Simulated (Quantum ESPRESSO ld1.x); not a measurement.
Po+, 83 electrons, occupied as [Hg] 6p3. Calculated with ld1.x of Quantum ESPRESSO 7.5: scalar-relativistic Kohn-Sham, LDA (Slater exchange, Perdew-Wang correlation), spin-unpolarised, spherical densities, point nucleus.

Normalised radial functions P(r) = r R(r), r in bohr:

r,4d,6s,6p
0.00318,0.0008,0.0793,0.0070
0.003702,0.0012,0.0843,0.0089
0.00431,0.0018,0.0886,0.0113
0.005018,0.0026,0.0919,0.0143
0.005841,0.0039,0.0935,0.0180
0.006746,0.0057,0.0932,0.0223
0.007853,0.0085,0.0902,0.0279
0.009143,0.0127,0.0837,0.0345
0.01064,0.0187,0.0733,0.0424
0.01239,0.0275,0.0581,0.0515
0.01442,0.0402,0.0380,0.0618
0.01679,0.0582,0.0127,0.0729
0.01955,0.0836,-0.0169,0.0842
0.02276,0.1187,-0.0495,0.0950
0.02649,0.1664,-0.0827,0.1037
0.03084,0.2296,-0.1126,0.1087
0.03591,0.3111,-0.1346,0.1077
0.0418,0.4124,-0.1432,0.0983
0.04866,0.5329,-0.1330,0.0786
0.05665,0.6679,-0.1003,0.0474
0.06595,0.8068,-0.0451,0.0053
0.07678,0.9317,0.0274,-0.0441
0.08938,1.0168,0.1053,-0.0938
0.1041,1.0303,0.1707,-0.1337
0.1211,0.9392,0.2023,-0.1518
0.141,0.7184,0.1825,-0.1376
0.1642,0.3614,0.1046,-0.0863
0.1911,-0.1091,-0.0192,-0.0032
0.2225,-0.6370,-0.1562,0.0941
0.259,-1.1391,-0.2593,0.1778
0.3016,-1.5251,-0.2833,0.2173
0.3511,-1.7246,-0.2039,0.1908
0.4087,-1.7117,-0.0335,0.0955
0.4758,-1.5128,0.1775,-0.0477
0.5539,-1.1952,0.3563,-0.1985
0.6448,-0.8423,0.4326,-0.3087
0.7506,-0.5260,0.3663,-0.3383
0.8669,-0.2987,0.1767,-0.2751
1.009,-0.1430,-0.1100,-0.1206
1.175,-0.0585,-0.4131,0.0922
1.368,-0.0201,-0.6606,0.3188
1.592,-0.0057,-0.8037,0.5154
1.854,-0.0013,-0.8274,0.6499
2.158,-0.0002,-0.7482,0.7063
2.512,0.0000,-0.6025,0.6854
2.925,0.0000,-0.4333,0.6021
3.405,0.0000,-0.2770,0.4801
3.964,0.0000,-0.1559,0.3459
4.614,0.0000,-0.0761,0.2233
5.372,0.0000,-0.0316,0.1276
6.254,0.0000,-0.0110,0.0635
7.28,0.0000,-0.0031,0.0271
8.476,0.0000,-0.0007,0.0097

4d: eigenvalue -467.40 eV, 1 radial node at r = 0.185 bohr, <r> = 0.415 bohr, 90 % of the charge inside 0.616 bohr. 6s: eigenvalue -25.309 eV, 5 radial nodes at r = 0.0180, 0.0727, 0.187, 0.419, 0.955 bohr, <r> = 2.01 bohr, 90 % of the charge inside 2.91 bohr. 6p: eigenvalue -13.218 eV, 4 radial nodes at r = 0.0671, 0.192, 0.454, 1.10 bohr, <r> = 2.61 bohr, 90 % of the charge inside 3.85 bohr.

Run time: the run behind this needed 1.1 s of wall time on one thread (processor not recorded).
